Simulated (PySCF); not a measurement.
The same groups moved round the core (styrene trifluoromethyl). Isolated molecules, 0 K electronic values unless said otherwise. One relaxed conformer stands for each flexible species; it need not be the lowest. Strings in code marks are SMILES.

The HOMO from two functionals at the same geometries (PBE0-D3(BJ)/def2-SVP), both in PySCF: PBE-D3(BJ)/def2-TZVP and ωB97X-D3(BJ)/def2-TZVP. 

```tsv
species	PBE-D3(BJ)/def2-TZVP (eV)	ωB97X-D3(BJ)/def2-TZVP (eV)
`c1c(ccc(C(F)(F)F)c1)C=C` (C–C–C–C torsion 179°)	-6.09	-9.16
`c1(c(cccc1)C(F)(F)F)C=C` (C–C–C–C torsion 27°)	-6.08	-9.17
`c1cccc(c1)/C=C/C(F)(F)F` (C–C–C–C torsion 180°)	-6.15	-9.22
`FC(F)(F)/C=C\c1ccccc1` (C–C–C–C torsion 152°)	-6.16	-9.23
```

Over these rows, drawn at random from the members with no instability flagged (it was tested for open shells, ions and some series alone), PBE minus ωB97X-D3(BJ): mean +3.08 eV, from +3.06 eV to +3.09 eV.
